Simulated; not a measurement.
Consider the isomerisation: `O[SiH2]C[SiH2]Cl` → `O[SiH2]C([SiH3])Cl`.

Computed with an electronic-structure code on PBE0-D4/def2-TZVP structures; ΔE is electronic, products minus reactants. CCSD(T)/CBS is the MP2 limit (def2-TZVPP, def2-QZVPP) plus CCSD(T) − MP2 in def2-TZVPP, frozen cores. Functionals use def2-TZVPP. Each species was taken in one conformer, which may not be the lowest.

```json
{"level": "ωB97M-V", "ΔE (kJ/mol)": "177.7"}
{"level": "PBE0", "ΔE (kJ/mol)": "178.4"}
{"level": "MP2/def2-TZVPP", "ΔE (kJ/mol)": "181.2"}
{"level": "SCS-MP2/def2-TZVPP", "ΔE (kJ/mol)": "177.4"}
{"level": "CCSD(T)/def2-TZVPP", "ΔE (kJ/mol)": "174.9"}
{"level": "MP2/def2-QZVPP", "ΔE (kJ/mol)": "182.2"}
{"level": "SCS-MP2/def2-QZVPP", "ΔE (kJ/mol)": "178.7"}
{"level": "HF/CBS(def2)", "ΔE (kJ/mol)": "187.2"}
```

Problem. What does CCSD(T)/CBS give? (Best estimate.)

Solution. The program gave: +176.5 kJ/mol. The listed levels differ from it by 1.2, 1.9, 4.7, 0.9, -1.6, 5.7, 2.2, 10.7 kJ/mol.

Largest T1 diagnostic among the species: 0.011.

In def2-TZVPP, CCSD(T) changes the Hartree–Fock value by −12.0 kJ/mol (the triples alone add −3.0 kJ/mol) and MP2 changes it by −5.7 kJ/mol. From PBE to PBE0 (25 % exact exchange), in def2-TZVPP and without D4, ΔE moves by +7.0 kJ/mol.

CCSD(T)/CBS has its own doubt, a few kJ/mol and more with outer-core shells, so smaller differences from it don't rank the levels.

Wall times of runs on species here (12 atoms): PBE0-D4/def2-TZVPP single point (2 runs), 4.5 to 5.5 s each; wB97M-V/def2-TZVPP single point (2 runs), 14 to 17 s each; PBE0-D4/def2-TZVP relaxation (2 runs), 43 to 67 s each; CCSD(T)/def2-TZVPP single point (2 runs), 2.4 to 4.1 min each. They ran on 4 threads of Arm Neoverse V2 or Intel Xeon Platinum 8175M. The hosts were shared, and the program was a development build.
